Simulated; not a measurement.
Fr+, configuration [Rn].

Calculated with a radial shooting solver on a logarithmic mesh with Libxc functionals: Dirac Kohn-Sham, relativistic LDA (MacDonald-Vosko exchange, VWN5 correlation), spin-unpolarised, spherical densities, finite nucleus; Fermi nuclear charge, rms radius 5.6951 fm.

Energy parts (hartree):
| part | energy |
|---|---|
| total | -24250.8363 |
| kinetic | 28739.9874 |
| electron-nucleus | -61814.9494 |
| Hartree | 9188.6513 |
| exchange-correlation | -364.5256 |

Orbitals (lengths in bohr, moments of r in powers of bohr):
orbital  occ.  eigenvalue (hartree)   <1/r>      <r^2>       <r^4>      <r>  small-component weight
1s1/2       2             -3687.455   110.7  0.0003087   2.676e-07  0.01488                1.11e-01
2s1/2       2             -674.8494   27.67   0.004586  0.00003726  0.06176                2.59e-02
2p1/2       2             -650.3403   27.63   0.003192  0.00002161  0.05034                2.60e-02
2p3/2       4             -545.0330   21.30   0.004362  0.00003734  0.05984                2.25e-02
3s1/2       2             -166.6991   10.13    0.02962    0.001330   0.1605                8.82e-03
3p1/2       2             -155.4237   10.05    0.02672    0.001137   0.1511                8.78e-03
3p3/2       4             -131.5002   8.376    0.03292    0.001697   0.1683                7.74e-03
3d3/2       4             -113.0480   8.285    0.02486    0.001089   0.1455                7.64e-03
3d5/2       6             -108.0297   7.928    0.02652    0.001224   0.1507                7.37e-03
4s1/2       2             -40.44149   4.331     0.1395     0.02797   0.3513                3.13e-03
4p1/2       2             -35.42313   4.226     0.1400     0.02888   0.3506                3.03e-03
4p3/2       4             -29.35767   3.645     0.1693     0.04201   0.3860                2.63e-03
4d3/2       4             -21.18692   3.462     0.1716     0.04586   0.3856                2.43e-03
4d5/2       6             -20.05153   3.336     0.1812     0.05107   0.3966                2.33e-03
4f5/2       6              -9.31745   3.043     0.1840     0.06264   0.3945                1.98e-03
4f7/2       8              -9.03772   2.996     0.1892     0.06617   0.4002                1.94e-03
5s1/2       2              -8.26892   1.873     0.6332      0.5681   0.7522                9.34e-04
5p1/2       2              -6.41455   1.759     0.7025      0.7144   0.7903                8.45e-04
5p3/2       4              -5.10407   1.545     0.8574       1.068   0.8732                7.12e-04
5d3/2       4              -2.41677   1.301      1.182       2.191    1.017                5.25e-04
5d5/2       6              -2.23406   1.254      1.261       2.500    1.050                4.95e-04
6s1/2       2              -1.23729  0.7431      3.495       17.98    1.765                1.93e-04
6p1/2       2              -0.77165  0.6350      4.724       34.30    2.044                1.42e-04
6p3/2       4              -0.60105  0.5496      6.114       57.79    2.324                1.09e-04

The highest occupied level is 6p3/2 at -16.355 eV. The density falls to 0.001 e/bohr^3 at r = 4.22 bohr.

Time and hardware: the calculation behind this took 0.22 s of wall time on one thread (processor not recorded).
